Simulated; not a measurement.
Values are calculated unless marked as measured or tabulated.
All-electron atom: the osmium ion Os12+ in [Kr] 4d10 4f(5/2: 5, 7/2: 8) 5s2 5p(1/2: 2, 3/2: 1) (not the ground configuration). Level of theory: Dirac Kohn-Sham, PBE, spin-unpolarised, spherical densities, finite nucleus; Fermi nuclear charge, rms radius 5.4126 fm (a radial shooting solver on a logarithmic mesh with Libxc functionals).

Normalised radial functions P(r) = r R(r) (large component), r in bohr:

```
   r/bohr * 5s1/2, o 4f5/2, + 5p3/2 (the largest magnitude, 1.41, reaches the edge; | marks zero, & curves that meet)
 0.001298                             & *
 0.001952                             & *
 0.002935                             &  *
 0.004378                             &   *
 0.006584                             o+  *
 0.009822                             o + *
  0.01477                             o  &
  0.02221                            *o   +
  0.03314                         *   o     +
  0.04983                      *      |o   +
  0.07494                           * |+o
   0.1118                       +     |    o *
   0.1681                     +       |       *   o
   0.2508                       *     |   +                o
   0.3771                *            |            +             o
   0.5672                           + |      *               o
   0.8461        +                    |            o          *
    1.272           +                 |   o          *
    1.913                        +    |o *
    2.854                             &
```

5s1/2: eigenvalue -295.44 eV, 4 radial nodes at r = 0.0210, 0.0841, 0.218, 0.506 bohr, <r> = 0.933 bohr, 90 % of the charge inside 1.31 bohr. 4f5/2: eigenvalue -275.66 eV, 0 radial nodes, <r> = 0.522 bohr, 90 % of the charge inside 0.836 bohr. 5p3/2: eigenvalue -243.17 eV, 3 radial nodes at r = 0.0787, 0.226, 0.552 bohr, <r> = 1.04 bohr, 90 % of the charge inside 1.48 bohr.

Time and hardware: the run behind this took 0.16 s (wall time) on one thread (processor not recorded).
